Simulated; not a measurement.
Program: an electronic-structure code.

input.yaml

```yaml
crystal:
  periodic: [false, false, false]
  atoms:
    - { symbol: O, position_ang: [1.01614, -0.379613, 2.251533] }
    - { symbol: C, position_ang: [0.549993, 0.041796, 1.328428] }
    - { symbol: B, position_ang: [-0.686831, -0.447958, -1.839432] }
    - { symbol: F, position_ang: [-0.879312, 0.785775, -1.740519] }
basis:
  gaussian: { orbitals: def2-SVP }
hamiltonian:
  xc: { name: BHLYP }
  dispersion: d4
md:
  timestep: 1.0
  n_steps: 25
  ensemble: berendsen
  temperature: 1000.0
  initial_velocities: maxwell_boltzmann
  seed: 870198
scf:
  lower_state_search: "off"
```

Run as:

```bash
$ dft run input.yaml --threads 1 --pin off --max-ram 2048MiB --backend cpu --events-out ev --progress --plain --runs-dir out
```

**Question.** What does the program answer?

**Answer.** The program refused the input.

```
Error: YAML parse error: error: line 16 column 13: unknown variant `berendsen`, expected one of nve, nve_milne, nvt_langevin, nvt_nose_hoover, npt_langevin
  --> <input>:16:13
   |
14 |   timestep: 1.0
15 |   n_steps: 25
16 |   ensemble: berendsen
   |             ^ unknown variant `berendsen`, expected one of nve, nve_milne, nvt_langevin, nvt_nose_hoover, npt_langevin
17 |   temperature: 1000.0
18 |   initial_velocities: maxwell_boltzmann
```

Cost: the BHLYP-D4/def2-SVP dynamics run behind this (4 atoms in its input) lasted 0.01 s of wall time on one thread of Arm Neoverse V2. The host was shared, and the program was a development build.
